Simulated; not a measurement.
U XXIII, configuration [Xe] 4f14 5d2.

All-electron calculation, scalar-relativistic Kohn-Sham, SCAN, spin-polarised, spherical densities, finite nucleus; open shells are filled with parallel spins first (spin-orbit coupling, left out, can overturn this in heavy ions); meta-GGA in the generalised Kohn-Sham scheme; Fermi nuclear charge, rms radius 5.8571 fm. Program: a radial shooting solver on a logarithmic mesh with Libxc functionals.

Energy parts (hartree):
total: -27789.9786
kinetic: 32668.5140
electron-nucleus: -69007.2931
Hartree: 9002.3926
exchange-correlation: -453.5921

Orbitals (lengths in bohr, moments of r in powers of bohr):
\begin{tabular}{lrrr}
orbital & occ. & eigenvalue (hartree) & <r^2> \\ \hline
1s up & 1 & -4283.522 & 0.0002620 \\
1s down & 1 & -4283.521 & 0.0002620 \\
2s up & 1 & -817.6381 & 0.003909 \\
2s down & 1 & -817.6230 & 0.003909 \\
2p up & 3 & -682.7778 & 0.003495 \\
2p down & 3 & -682.7622 & 0.003495 \\
3s up & 1 & -220.8095 & 0.02499 \\
3s down & 1 & -220.8027 & 0.02499 \\
3p up & 3 & -183.1922 & 0.02680 \\
3p down & 3 & -183.1833 & 0.02679 \\
3d up & 5 & -150.4245 & 0.02234 \\
3d down & 5 & -150.4092 & 0.02234 \\
4s up & 1 & -69.95909 & 0.1148 \\
4s down & 1 & -69.93359 & 0.1147 \\
4p up & 3 & -57.56545 & 0.1333 \\
4p down & 3 & -57.54116 & 0.1332 \\
4d up & 5 & -45.03022 & 0.1447 \\
4d down & 5 & -44.99981 & 0.1445 \\
4f up & 7 & -31.81990 & 0.1415 \\
4f down & 7 & -31.78657 & 0.1410 \\
5s up & 1 & -28.53953 & 0.4575 \\
5s down & 1 & -28.39546 & 0.4563 \\
5p up & 3 & -24.38068 & 0.5486 \\
5p down & 3 & -24.22436 & 0.5468 \\
5d up & 2 & -19.79007 & 0.6643 \\
\end{tabular}

The highest occupied level is 5d up at -538.52 eV. The spin density at the nucleus is -25.92 e/bohr^3 (1s -2.36, 2s -3.47, 3s -0.19, 4s 18.84, 5s -38.75). For comparison, the ionisation energy in NIST's Atomic Spectra Database is 557 eV (theoretical). In exact Kohn-Sham theory the highest level is minus the ionisation energy; the functional's error, spin-orbit coupling or QED terms that a run lacks, the filling of open shells and the uncertainty of a tabulated value can all part the two. The density falls to 0.001 e/bohr^3 at r = 1.67 bohr.

Empty levels of this run are not shown, since the potential may be unsettled where no density lies.

The run behind this took 0.35 s of wall time on one thread (processor not recorded).
